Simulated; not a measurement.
`CBC=O` + `Cc1ccno1` → `Cc1cc(C)on1` + `BC=O` at 400 K and 1 bar (formal exchange of groups at a C–B bond).

Gas-phase electronic energies from the program, PBE0-D4/def2-TZVP geometries. CBS: MP2 limit from def2 TZ/QZ plus the TZ coupled-cluster correction, frozen cores. One conformer a species, not always the lowest.

| species | CCSD(T)/CBS energy (Eh) | H − E (kJ/mol) | S (J/(mol·K)) |
| --- | --- | --- | --- |
| `CBC=O` | -179.04425 | 200.8 | 338.4 |
| `Cc1ccno1` | -285.03494 | 252.3 | 334.4 |
| `Cc1cc(C)on1` | -324.30337 | 332.2 | 376.8 |
| `BC=O` | -139.76288 | 119.8 | 286.1 |

H − E and S are ideal-gas, rigid-rotor, harmonic terms from PBE0-D4/def2-TZVP, for one conformer and one mirror image of each species. 1 Eh = 2625.50 kJ/mol, R = 8.31446 J/(mol·K).

Task: By hand: ΔE, ΔH, ΔS and ΔG.

Result: ΔE = (-324.30337) + (-139.76288) − (-179.04425) − (-285.03494) = 0.01294 Eh = 34.0 kJ/mol. Δ(H − E) = 332.2 + 119.8 − 200.8 − 252.3 = -1.1, so ΔH = 32.9 kJ/mol. ΔS = 376.8 + 286.1 − 338.4 − 334.4 = -9.9 J/(mol·K). ΔG = 32.9 − 400 × (-9.9)/1000 = 36.9 kJ/mol.

Task: By hand: the equilibrium constant, and the temperature at which ΔG would vanish if ΔH and ΔS stayed fixed.

Result: log₁₀ K = −ΔG/(RT ln 10) = -4.8. ΔH and −TΔS have one sign here, so there is no such temperature.

The number of gas molecules stays the same, so ΔS is small and ΔH decides. A doubt of 5 kJ/mol in ΔE shifts log₁₀ K by 0.7 here. Other conformers and mirror images would add mixing entropy, several J/(mol·K) or more a flexible species. These are equilibria of isolated gas molecules and say nothing of rates. Largest T1 diagnostic: 0.021 (customary marks: 0.02 for closed shells, 0.045 for open ones).

ΔS is within the doubt of such terms, so its sign, and with it that verdict, could turn.

Wall times of runs on species here (6 to 14 atoms): PBE0-D4/def2-TZVP relaxation (4 runs), 17 s to 2.2 min each on 2 to 4 threads, plus one NVIDIA H100 GPU for one of the runs; PBE0-D4/def2-TZVP vibrational analysis (4 runs), 29 s to 5.1 min each on 2 to 4 threads, plus one NVIDIA H100 GPU for one of the runs. They ran on various AMD EPYC, Arm Neoverse and Intel Xeon processors. The hosts and some GPUs were shared with other jobs. The program was a development build.
